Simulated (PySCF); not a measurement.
Cards and structures have been mixed up. Pair them.

Structures:
1. `C1C(C1)CF`
2. `c1nnco1`
3. `C=CC1=C(F)C=[S+]C=C1`
4. `C[Si]([SiH3])([SiH3])CF`

Card P (geometry GFN2-xTB):
- Rotational constants A, B, C: 2.430, 1.128, 0.770 GHz
- Static isotropic polarisability (CAM-B3LYP/def2-SVPD): 103.3 au
- Lowest singlet excitation (TDDFT CAM-B3LYP/def2-SVPD): 4.04 eV (307 nm, f = 0.465)
- HOMO energy (CAM-B3LYP/def2-SVPD): -13.26 eV
- Point group: Cs
- Lowest triplet excitation (Tamm–Dancoff) (TDA CAM-B3LYP/def2-SVPD): 2.36 eV

Card Q (geometry GFN2-xTB):
- Rotational constants A, B, C: 10.684, 10.428, 5.277 GHz
- Static isotropic polarisability (CAM-B3LYP/def2-SVPD): 36.1 au
- Core binding energies (ΔSCF SCAN, pcX-2 on the ionised atom, pcseg-1 elsewhere, spin-free X2C): C1s 293.7 (×2), N1s 406.3 (×2), O1s 541.6 eV
- Lowest triplet excitation (Tamm–Dancoff) (TDA CAM-B3LYP/def2-SVPD): 4.73 eV
- Strongest line among the 8 lowest singlet transitions (TDDFT CAM-B3LYP/def2-SVPD): S3 at 7.03 eV (176 nm, f = 0.152)
- Lowest singlet excitation (TDDFT CAM-B3LYP/def2-SVPD): 5.79 eV (214 nm, f = 0.000)

Card R (geometry GFN2-xTB):
- Rotational constants A, B, C: 1.512, 1.266, 1.067 GHz
- Static isotropic polarisability (CAM-B3LYP/def2-SVPD): 113.2 au
- Lowest triplet excitation (Tamm–Dancoff) (TDA CAM-B3LYP/def2-SVPD): 5.71 eV
- Lowest singlet excitation (TDDFT CAM-B3LYP/def2-SVPD): 6.33 eV (196 nm, f = 0.006)
- 13C chemical shifts (computed TMS as zero) by class (GIAO PBE0/pcSseg-1): 82.1 (1 C), -4.3 (1 C) ppm
- HOMO energy (CAM-B3LYP/def2-SVPD): -9.30 eV

Card S (geometry GFN2-xTB):
* Rotational constants A, B, C: 13.145, 3.126, 2.833 GHz
* Static isotropic polarisability (CAM-B3LYP/def2-SVPD): 47.4 au
* HOMO energy (CAM-B3LYP/def2-SVPD): -9.93 eV
* Strongest line among the 8 lowest singlet transitions (TDDFT CAM-B3LYP/def2-SVPD): S8 at 9.31 eV (133 nm, f = 0.049)
* Lowest singlet excitation (TDDFT CAM-B3LYP/def2-SVPD): 8.35 eV (149 nm, f = 0.010)
* Point group: C1

Each SMILES stands for a single optimised conformer of the isolated species, non-relativistic unless stated. Electronic properties by PySCF. NMR classes are plain means over equivalent atoms (diastereotopic ones count apart unless rotation or inversion swaps them), as if these changed places fast.

Question: Which card belongs to which structure?

Answer: P = 3, Q = 2, R = 4, S = 1. What ties each card to its structure:
- 1 (card S), C4H7F, monoisotopic mass 74.1 u, 5 heavy atoms: point group C1; an asymmetric top with C = 2.833 GHz; polarisability 47.4 au for 40 electrons.
- 2 (card Q), C2H2N2O, monoisotopic mass 70.0 u, 5 heavy atoms: core lines of C, N and O; an asymmetric top with C = 5.277 GHz, the highest such constant on the cards; polarisability 36.1 au for 36 electrons, the smallest shown.
- 3 (card P), [C7H6FS]+, monoisotopic mass 141.0 u, 9 heavy atoms: point group Cs; a HOMO at -13.26 eV for the only species of charge +1; an asymmetric top with C = 0.770 GHz, the lowest such constant on the cards; polarisability 103.3 au for 72 electrons.
- 4 (card R), C2H11FSi3, monoisotopic mass 138.0 u, 6 heavy atoms: 2 C in 2 classes; the least shielded carbon (82.1 ppm) is an sp3 C–F carbon; an asymmetric top with C = 1.067 GHz; polarisability 113.2 au for 74 electrons, the largest shown.

Time and hardware: 6 timed runs behind this (inputs of 7 to 17 atoms) took 5.8 to 94 s of wall time each (median 38 s), on one thread of Arm Neoverse N1 or Arm Neoverse V1 (where recorded). For example: TDDFT CAM-B3LYP/def2-SVPD (4 runs, 7 to 17 atoms), 5.8 to 94 s each; PBE0/pcSseg-1 NMR shielding (17 atoms), 60 s. This isn't a like-for-like benchmark. Some hosts were shared with other jobs, which can slow a run.
